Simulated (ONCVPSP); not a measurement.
chromium (Cr) ONCV: all-electron and pseudo phase curves

- Element: chromium (Cr)
- Generator: ONCVPSP 4.0.1
- Type: optimised norm-conserving Vanderbilt (ONCV)
- Functional: PBE
- Relativity: scalar-relativistic
- Frozen core: [Ne]
- Valence charge: 14
- Reference configuration: 3s2 3p6 3d5 4s1
- Partial waves: 3s+4s: rc 1.25 bohr, ncon 4, nbas 9, qcut 8.2 1/bohr, 2 projectors; 3p: rc 1.00 bohr, ncon 5, nbas 8, qcut 6.6 1/bohr, 2 projectors, debl 1.3 Ha; 3d: rc 1.45 bohr, ncon 4, nbas 9, qcut 10.8 1/bohr, 3 projectors, debl 2 Ha
- Local potential: polynomial inside 0.70 bohr (lpopt 5, dvloc0 1 Ha)
- Core correction: Teter function, fcfact 3.5, rcfact 1.7

In the p channel the program set the typed energies aside and used -1.670, 0.250 Ha.

The phase is arctan(r·R′/R) of the radial function R(r), unwrapped; energies in Ha, scanned from -4 to 5 Ha. A pole is an energy at which the radial function vanishes at the test radius. The pseudo phase is shifted by a multiple of π to meet the all-electron one at the reference energy, and phase errors are pseudo minus all-electron; the curves can meet again beyond the range given. Levels narrower than the energy grid can be missing from the lists of poles.

```
channel  radius (bohr)  reference energy (Ha)  poles, all-electron  poles, pseudo  unbroken range about the reference energy with phases within 0.05 rad  phase error 1 Ha above the reference energy (rad)
      s           1.27                  -0.15                -1.38          -1.38                                                        the whole range                                             -0.000
      p           1.01                  -1.67                 2.46           2.46                                                        the whole range                                             -0.000
      d           1.47                  -0.11                 0.85           0.85                                                        the whole range                                             -0.000
```

Phases in the s channel:

```json
{"E (Ha)": "-3.98", "all-electron": "0.033", "pseudo": "0.033"}
{"E (Ha)": "-3.50", "all-electron": "-0.656", "pseudo": "-0.656"}
{"E (Ha)": "-3.02", "all-electron": "-1.097", "pseudo": "-1.097"}
{"E (Ha)": "-2.54", "all-electron": "-1.324", "pseudo": "-1.324"}
{"E (Ha)": "-2.06", "all-electron": "-1.455", "pseudo": "-1.455"}
{"E (Ha)": "-1.58", "all-electron": "-1.542", "pseudo": "-1.542"}
{"E (Ha)": "-1.10", "all-electron": "-1.608", "pseudo": "-1.608"}
{"E (Ha)": "-0.62", "all-electron": "-1.662", "pseudo": "-1.662"}
{"E (Ha)": "-0.14", "all-electron": "-1.711", "pseudo": "-1.711"}
{"E (Ha)": "0.34", "all-electron": "-1.759", "pseudo": "-1.759"}
{"E (Ha)": "0.82", "all-electron": "-1.810", "pseudo": "-1.810"}
{"E (Ha)": "1.30", "all-electron": "-1.868", "pseudo": "-1.868"}
{"E (Ha)": "1.78", "all-electron": "-1.939", "pseudo": "-1.939"}
{"E (Ha)": "2.26", "all-electron": "-2.031", "pseudo": "-2.032"}
{"E (Ha)": "2.74", "all-electron": "-2.161", "pseudo": "-2.163"}
{"E (Ha)": "3.22", "all-electron": "-2.355", "pseudo": "-2.362"}
{"E (Ha)": "3.70", "all-electron": "-2.659", "pseudo": "-2.675"}
{"E (Ha)": "4.18", "all-electron": "-3.092", "pseudo": "-3.125"}
{"E (Ha)": "4.66", "all-electron": "-3.551", "pseudo": "-3.591"}
```

The ONCVPSP run behind this took 7.2 s (wall time) on one thread (processor not recorded).
